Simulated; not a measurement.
# Abstraction of F: C2HF + InH2 → C2H + InH2F

Species: C2HF (fluoroacetylene) `C#CF`, singlet; InH2 `[InH2]`, doublet; C2H `[C]#C`, doublet; InH2F `[F][InH2]`, singlet. A radical takes F: the energy is the difference in strength between the C–F bond broken and the In–F bond made.

Shapes, held fixed at every level: PBE0-D4/def2-TZVP. Programs: an electronic-structure code. The zero-point and thermal change to 298 K, harmonic and unscaled (PBE0-D4/def2-TZVP), is -2.6 kJ/mol.

(1) Estimate ΔH(298 K) of this reaction.

## Answers

(1) B2PLYP/def2-TZVPP gives ΔH(298 K) = +57.2 kJ/mol; the levels span +18.2 to +76.5. The median of the levels is +57.2. No measured value is set beside it here. Spin contamination: C2H (⟨S²⟩ up to 1.11). Open shells run unrestricted unless RO is named. For atoms past krypton def2 sets carry core potentials with scalar relativity. Correlated rows may include outer-core shells of In, which these sets cover unevenly. Core time is wall time times threads, on shared x86 and Arm servers, and rough.

```
                level                    kind  ΔH(298 K) (kJ/mol) core time (sum over the molecules)
          HF/def2-SVP            Hartree–Fock               +18.2                                  –
    PBE-D4/def2-TZVPP                     GGA               +76.5                               10 s
 r2SCAN-D4/def2-TZVPP                meta-GGA               +51.2                               18 s
  B3LYP-D4/def2-TZVPP           global hybrid               +66.2                               11 s
r2SCAN0-D4/def2-TZVPP           global hybrid               +53.9                               14 s
   wB97M-V/def2-TZVPP  range-separated hybrid               +65.9                               37 s
    B2PLYP/def2-TZVPP           double hybrid               +57.2                               20 s
```

Time and hardware: 32 timed runs behind this (inputs of 3 to 4 atoms) took 0.5 to 20 s of wall time each (median 1.8 s), on 2 threads of AMD EPYC 7R13 (where recorded). Among them: PBE-D4/def2-TZVPP single point (4 runs), 0.9 to 2.2 s each; r2SCAN0-D4/def2-TZVPP single point (4 runs), 1.2 to 2.4 s each; r2SCAN-D4/def2-TZVPP single point (4 runs), 1.4 to 3.5 s each; PBE0-D4/def2-TZVP vibrational analysis (4 runs), 5.5 to 20 s each. This isn't a like-for-like benchmark. Some hosts were shared with other jobs. The program was a development build.
